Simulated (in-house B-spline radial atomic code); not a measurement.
Orbital energies and mean radii along the 74-electron series, configuration [Xe] 4f14 5d6. The effective charge is n√(-2ε), a non-relativistic measure. Computed with an all-electron radial atomic-structure program (B-spline basis): Dirac-Hartree-Fock, average of the configuration, finite nuclei.

```csv
ion,Z,energy of 4f5/2 (Eh),mean radius of 4f5/2 (bohr),energy of 5d5/2 (Eh),mean radius of 5d5/2 (bohr),energy of 5s1/2 (Eh),mean radius of 5s1/2 (bohr),energy of 5d3/2 (Eh),mean radius of 5d3/2 (bohr),effective charge of 4f5/2
Ac15+,89,-22.132,0.37214,-12.167,0.88823,-19.948,0.7043,-12.444,0.8673,26.613
Th16+,90,-24.082,0.3637,-13.352,0.86169,-21.53,0.68732,-13.657,0.84126,27.76
Pa17+,91,-26.098,0.35566,-14.581,0.83693,-23.169,0.67105,-14.915,0.81695,28.899
U18+,92,?,?,?,?,?,?,?,?,?
Np19+,93,-30.33,0.3407,-17.168,0.79201,-26.616,0.64054,-17.567,0.77277,31.154
Pu20+,94,-32.545,0.33372,-18.527,0.77153,-28.426,0.62622,-18.961,0.7526,32.271
Am21+,95,?,?,?,?,?,?,?,?,?
Cm22+,96,-37.171,0.32064,-21.371,0.73395,-32.222,0.59916,-21.881,0.71555,34.489
Bk23+,97,-39.581,0.3145,-22.857,0.71665,-34.209,0.58639,-23.408,0.69847,35.589
```

Q: Fill in the row of U18+.

A: energy of 4f5/2 (Eh): -28.181; mean radius of 4f5/2 (bohr): 0.34801; energy of 5d5/2 (Eh): -15.853; mean radius of 5d5/2 (bohr): 0.81376; energy of 5s1/2 (Eh): -24.863; mean radius of 5s1/2 (bohr): 0.65549; energy of 5d3/2 (Eh): -16.219; mean radius of 5d3/2 (bohr): 0.79417; effective charge of 4f5/2: 30.03.

Q: Fill in the row of Am21+.

A: energy of 4f5/2 (Eh): -34.825; mean radius of 4f5/2 (bohr): 0.32704; energy of 5d5/2 (Eh): -19.928; mean radius of 5d5/2 (bohr): 0.75222; energy of 5s1/2 (Eh): -30.294; mean radius of 5s1/2 (bohr): 0.61244; energy of 5d3/2 (Eh): -20.399; mean radius of 5d3/2 (bohr): 0.73357; effective charge of 4f5/2: 33.383.

Q: How does the screening of 4f5/2 change?

A: Z less the effective charge goes from 62.39 at Z = 89 to 61.41 at Z = 97; as the effective charge is taken from the energy by the non-relativistic formula, relativistic binding enters this too.

Timing: 9 timed runs behind this needed 0.84 to 1.9 s of wall time each (median 1.2 s), on one thread (processor not recorded).
